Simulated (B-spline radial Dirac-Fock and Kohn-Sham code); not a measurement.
## X-ray form factors of darmstadtium in several charge states

Model: Dirac-Fock orbitals of the configuration average with a finite nucleus. Program: a B-spline atomic structure program.

Configurations: Ds⁸²⁺ [Ar] 3d10; Ds⁸³⁺ [Ar] 3d9; Ds⁸⁵⁺ [Ar] 3d7; Ds⁸⁹⁺ [Ar] 3d3; Ds⁹⁰⁺ [Ar] 3d2; Ds⁹¹⁺ [Ar] 3d1. The first column is f₀ of Ds⁸²⁺, the others are differences from it.

```
s (Å⁻¹)   Ds⁸²⁺  Δ Ds⁸³⁺  Δ Ds⁸⁵⁺  Δ Ds⁸⁹⁺  Δ Ds⁹⁰⁺  Δ Ds⁹¹⁺
      0  28.000   -1.000   -3.000   -7.000   -8.000   -9.000
    0.1  27.980   -0.999   -2.997   -6.993   -7.992   -8.991
    0.2  27.921   -0.995   -2.987   -6.970   -7.966   -8.962
    0.3  27.822   -0.990   -2.970   -6.933   -7.924   -8.916
    0.4  27.685   -0.982   -2.947   -6.881   -7.866   -8.850
    0.5  27.510   -0.972   -2.918   -6.816   -7.791   -8.767
    0.7  27.050   -0.946   -2.841   -6.643   -7.596   -8.550
    0.9  26.454   -0.913   -2.742   -6.421   -7.344   -8.269
    1.1  25.733   -0.872   -2.624   -6.153   -7.040   -7.930
    1.4  24.454   -0.801   -2.415   -5.680   -6.505   -7.332
```

Values without a named source are computed, but for edge energies of neutral atoms, which are taken from tables.
